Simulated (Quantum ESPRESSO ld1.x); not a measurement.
Input (ld1.x (Quantum ESPRESSO 7.5)):

```
 &input
    atom='Rn',
    iswitch=1,
    rel=2,
    dft='BLYP',
    config='[Hg] 6p3',
    rel_dist='energy',
    lsmall=.true.,
    prefix='ld1',
    max_out_wfc=37,
    file_charge='ld1.rho',
 /
```

Command: `OMP_NUM_THREADS=1 ld1.x < ld1.in > ld1.out`

Output (excerpt):

```
     Program LD1 v.7.5 starts

     --------------------------- All-electron run ----------------------------

     dirac relativistic calculation

     atomic number is 86.00
     dft =BLYP   lsd =0 sic =0 latt =0  beta=0.20 tr2=1.0E-14
     Exchange-correlation= BLYP
                           (   1   3   1   3   0   0   0)
     mesh =2133 r(mesh) =  99.64887 a.u. xmin = -8.00 dx = 0.00800
     1 Ry =  13.60569312 eV, c = 137.03599908

     n l j   nl                  e(Ry)          e(Ha)          e(eV)
     Spin orbit split results
     1 0 0.5 1S 1( 2.00)     -7239.2383     -3619.6192    -98494.8549
     2 0 0.5 2S 1( 2.00)     -1318.7456      -659.3728    -17942.4475
     2 1 0.5 2P 1( 2.00)     -1268.5921      -634.2960    -17260.0748
     2 1 1.5 2P 1( 4.00)     -1066.2896      -533.1448    -14507.6086
     3 0 0.5 3S 1( 2.00)      -325.0269      -162.5135     -4422.2167
     3 1 0.5 3P 1( 2.00)      -302.3475      -151.1738     -4113.6479
     3 1 1.5 3P 1( 4.00)      -256.5909      -128.2954     -3491.0965
     4 0 0.5 4S 1( 2.00)       -79.1528       -39.5764     -1076.9287
     4 1 0.5 4P 1( 2.00)       -69.1713       -34.5856      -941.1234
     4 1 1.5 4P 1( 4.00)       -57.6671       -28.8335      -784.6007
     3 2 1.5 3D 1( 4.00)      -219.9060      -109.9530     -2991.9741
     3 2 2.5 3D 1( 6.00)      -210.3305      -105.1653     -2861.6928
     5 0 0.5 5S 1( 2.00)       -16.9852        -8.4926      -231.0959
     5 1 0.5 5P 1( 2.00)       -13.3693        -6.6847      -181.8992
     5 1 1.5 5P 1( 4.00)       -10.9574        -5.4787      -149.0831
     4 2 1.5 4D 1( 4.00)       -41.5539       -20.7769      -565.3694
     4 2 2.5 4D 1( 6.00)       -39.4119       -19.7059      -536.2262
     6 0 0.5 6S 1( 2.00)        -3.6821        -1.8410       -50.0971
     5 2 1.5 5D 1( 4.00)        -5.7824        -2.8912       -78.6740
     5 2 2.5 5D 1( 6.00)        -5.4545        -2.7273       -74.2129
     4 3 2.5 4F 1( 6.00)       -18.3763        -9.1882      -250.0225
     4 3 3.5 4F 1( 8.00)       -17.8587        -8.9293      -242.9794
     6 1 0.5 6P 1( 2.00)        -2.7560        -1.3780       -37.4974
     6 1 1.5 6P 1( 1.00)        -2.4064        -1.2032       -32.7405
     Averaged results
     1 0     1S 1( 2.00)     -7239.2383     -3619.6192    -98494.8549
     2 0     2S 1( 2.00)     -1318.7456      -659.3728    -17942.4475
     2 1     2P 1( 6.00)     -1133.7237      -566.8619    -15425.0974
     3 0     3S 1( 2.00)      -325.0269      -162.5135     -4422.2167
     3 1     3P 1( 6.00)      -271.8431      -135.9215     -3698.6137
     4 0     4S 1( 2.00)       -79.1528       -39.5764     -1076.9287
     4 1     4P 1( 6.00)       -61.5018       -30.7509      -836.7750
     3 2     3D 1(10.00)      -214.1607      -107.0804     -2913.8053
     5 0     5S 1( 2.00)       -16.9852        -8.4926      -231.0959
     5 1     5P 1( 6.00)       -11.7614        -5.8807      -160.0218
     4 2     4D 1(10.00)       -40.2687       -20.1343      -547.8835
     6 0     6S 1( 2.00)        -3.6821        -1.8410       -50.0971
     5 2     5D 1(10.00)        -5.5857        -2.7929       -75.9973
     4 3     4F 1(14.00)       -18.0805        -9.0403      -245.9979
     6 1     6P 1( 3.00)        -2.5229        -1.2615       -34.3261

     final scf error:  6.6E-15 reached in  28 iterations

     Etot =  -47240.809972 Ry,  -23620.404986 Ha, -642743.963355 eV

     Ekin =   56084.757703 Ry,   28042.378852 Ha,  763072.002185 eV
     Encl = -120277.201769 Ry,  -60138.600884 Ha,-1636454.696959 eV
     Eh   =   17800.881303 Ry,    8900.440651 Ha,  242193.328325 eV
     Exc  =    -849.247209 Ry,    -424.623604 Ha,  -11554.596906 eV
```

Run on one thread of a shared host, so times are rough (Intel(R) Xeon(R) Processor @ 2.60GHz): 0.6 s of CPU time, 2.1 s wall, 28 iterations on 2133 mesh points.
